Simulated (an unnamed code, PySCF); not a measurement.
Reaction R1 + R2 → P1, each structure at its B3LYP-D3(BJ)/def2-TZVP stationary point, reached from a drawn start (curvature not checked).
P1, C6H10 (SMILES C=C.C=CC=C) (charge 0, multiplicity 1, Z-matrix in Å and degrees):
```
C
C 1 1.3321
H 2 1.0819 1 121.27
H 2 1.0828 3 116.94 1 178.82
H 1 1.0862 2 118.68 3 2.61
C 1 1.4643 5 115.74 2 -178.52
C 6 1.3323 1 125.60 5 -149.44
H 7 1.0819 6 121.31 1 -178.80
H 7 1.0832 8 117.05 6 179.14
H 6 1.0863 7 118.63 8 2.40
H 4 2.7984 2 103.69 3 -130.15
C 11 1.0828 4 112.91 2 100.09
C 12 1.3251 11 121.56 4 -45.72
H 13 1.0829 12 121.30 11 0.22
H 13 1.0837 14 116.91 12 179.97
H 12 1.0838 11 116.82 13 -179.77
```
R1, C4H6 (SMILES C=CC=C) (charge 0, multiplicity 1):
```xyz
10

C      1.709     0.209    -0.655
C      0.693    -0.183     0.115
C     -0.693     0.183    -0.115
C     -1.709    -0.209     0.655
H      1.549     0.842    -1.521
H      2.728    -0.088    -0.448
H      0.887    -0.818     0.975
H     -0.887     0.818    -0.975
H     -2.728     0.088     0.448
H     -1.549    -0.842     1.521
```
R2, C2H4 (SMILES C=C) (charge 0, multiplicity 1):
| atom | x (Å) | y (Å) | z (Å) |
|---|---|---|---|
| C | -0.6611 | -0.0392 | -0.0047 |
| C | 0.6611 | 0.0392 | 0.0047 |
| H | -1.2848 | 0.8354 | 0.1353 |
| H | -1.1749 | -0.9815 | -0.1527 |
| H | 1.2848 | -0.8354 | -0.1353 |
| H | 1.1749 | 0.9815 | 0.1527 |

P less R. No zero-point or thermal terms. One arrangement of each flexible species, with no search for the lowest. No counterpoise correction.

Cores are frozen in the correlated methods.

Codes used: the unnamed code with Gaussian orbitals; PySCF for the D3/D4 terms. Each number belongs to the level named beside it.

```json
[
 {"level": "BLYP-D3(BJ)/def2-TZVPPD", "reaction energy (kcal/mol)": "1.51"},
 {"level": "BLYP-D4/def2-TZVPPD", "reaction energy (kcal/mol)": "1.63"},
 {"level": "revPBE-D4/def2-TZVPPD", "reaction energy (kcal/mol)": "1.38"},
 {"level": "B3LYP-D4/def2-TZVPPD", "reaction energy (kcal/mol)": "1.43"},
 {"level": "PBE0/def2-TZVPPD", "reaction energy (kcal/mol)": "2.97"},
 {"level": "PBE0-D4/def2-TZVPPD", "reaction energy (kcal/mol)": "1.29"},
 {"level": "B2PLYP/def2-TZVPPD", "reaction energy (kcal/mol)": "[?]"},
 {"level": "MP2/aug-cc-pVDZ", "reaction energy (kcal/mol)": "[?]"},
 {"level": "CCSD(T)/aug-cc-pVDZ", "reaction energy (kcal/mol)": "[?]"}
]
```

Problem. Fill in the missing entries.

Solution. 
- B2PLYP/def2-TZVPPD, reaction energy (kcal/mol): 2.67
- MP2/aug-cc-pVDZ, reaction energy (kcal/mol): -0.17
- CCSD(T)/aug-cc-pVDZ, reaction energy (kcal/mol): -0.01
